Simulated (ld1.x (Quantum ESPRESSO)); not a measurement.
**Logarithmic derivatives: Nb, PAW**

ld1.x (Quantum ESPRESSO) 7.5 input, shortened:

```
&input
   title='Nb', zed=41., rel=2, dft='PBESOL', iswitch=3,
   config='[Kr] 4d4 5s0.75 5p0.25', rel_dist='average'
 /
 &inputp
   pseudotype=3, lpaw=.true., tm=.true., lloc=-2, rcloc=2.05,
   nlcc=.true., new_core_ps=.true., rcore=1.65,
   which_augfun='BESSEL', rmatch_augfun=1.85
 /
6
5S  1  0   0.75   0.00  2.45  3.25  0.0
5S  1  0   0.00   0.15  2.45  3.25  0.0
5P  2  1   0.25   0.00  4.45  4.75  0.0
5P  2  1   0.00   0.90  4.45  4.75  0.0
4D  3  2   4.00   0.00  1.95  2.55  0.0
4D  3  2   0.00   0.60  1.95  2.55  0.0
 &test
   configts(1)='4d4 5s0.75 5p0.25'
 /
```

Open shells are filled in proportion to 2j + 1 (rel_dist='average').

The phase is arctan(r·u′/u) with u = r·R(r), unwrapped; energies in Ry, scanned from -2 to 5 Ry. A pole is an energy at which the radial function vanishes at the test radius. The pseudo phase is shifted by a multiple of π to meet the all-electron one at the reference energy, and phase errors are pseudo minus all-electron; the curves can meet again beyond the range given. Levels narrower than the energy grid can be missing from the lists of poles.

Task: For each channel, where are the poles, and over which energies does the pseudopotential scatter like the atom?

Result:

```json
{"channel": "s", "radius (bohr)": "5.17", "reference energy (Ry)": "-0.31", "poles, all-electron": "-0.15, 1.67, 4.54", "poles, pseudo": "-0.15, 1.27, 1.71, 4.53", "unbroken range about the reference energy with phases within 0.05 rad": "below 1.2", "phase error 1 Ry above the reference energy (rad)": "-0.007"}
{"channel": "p1/2", "radius (bohr)": "5.17", "reference energy (Ry)": "-0.10", "poles, all-electron": "0.24, 2.15", "poles, pseudo": "0.24, 1.92, 2.91", "unbroken range about the reference energy with phases within 0.05 rad": "below 2.0", "phase error 1 Ry above the reference energy (rad)": "-0.000"}
{"channel": "p3/2", "radius (bohr)": "5.17", "reference energy (Ry)": "-0.09", "poles, all-electron": "0.27, 2.20", "poles, pseudo": "0.27, 1.90, 2.83", "unbroken range about the reference energy with phases within 0.05 rad": "below 1.8", "phase error 1 Ry above the reference energy (rad)": "-0.000"}
{"channel": "d3/2", "radius (bohr)": "5.17", "reference energy (Ry)": "-0.25", "poles, all-electron": "-0.23, 1.06, 3.21", "poles, pseudo": "-0.23, 1.06, 3.21", "unbroken range about the reference energy with phases within 0.05 rad": "below 4.5", "phase error 1 Ry above the reference energy (rad)": "+0.000"}
{"channel": "d5/2", "radius (bohr)": "5.17", "reference energy (Ry)": "-0.24", "poles, all-electron": "-0.21, 1.07, 3.22", "poles, pseudo": "-0.21, 1.07, 3.23", "unbroken range about the reference energy with phases within 0.05 rad": "below 4.5", "phase error 1 Ry above the reference energy (rad)": "+0.000"}
```

The ghost test of this file was not conclusive.

Phases in the p1/2 channel:

```tsv
E (Ry)	all-electron	pseudo
-2.00	1.427	1.427
-1.76	1.417	1.416
-1.52	1.403	1.403
-1.28	1.385	1.385
-1.04	1.360	1.359
-0.80	1.320	1.319
-0.56	1.243	1.242
-0.32	1.008	1.006
-0.08	-0.769	-0.769
0.16	-1.504	-1.505
0.40	-1.666	-1.667
0.64	-1.801	-1.802
0.88	-2.103	-2.103
1.12	-3.635	-3.654
1.36	-4.413	-4.431
1.60	-4.579	-4.600
1.84	-4.653	-4.688
2.08	-4.701	-4.777
2.32	-4.739	-5.364
2.56	-4.778	-7.730
2.80	-4.825	-7.830
3.04	-4.905	-7.878
3.28	-5.114	-7.923
3.52	-6.460	-7.981
3.76	-7.515	-8.096
4.00	-7.689	-8.579
4.24	-7.757	-10.433
4.48	-7.795	-10.775
4.72	-7.822	-10.870
4.96	-7.843	-10.916
```

The run behind this took 5.1 s on one thread (processor not recorded).
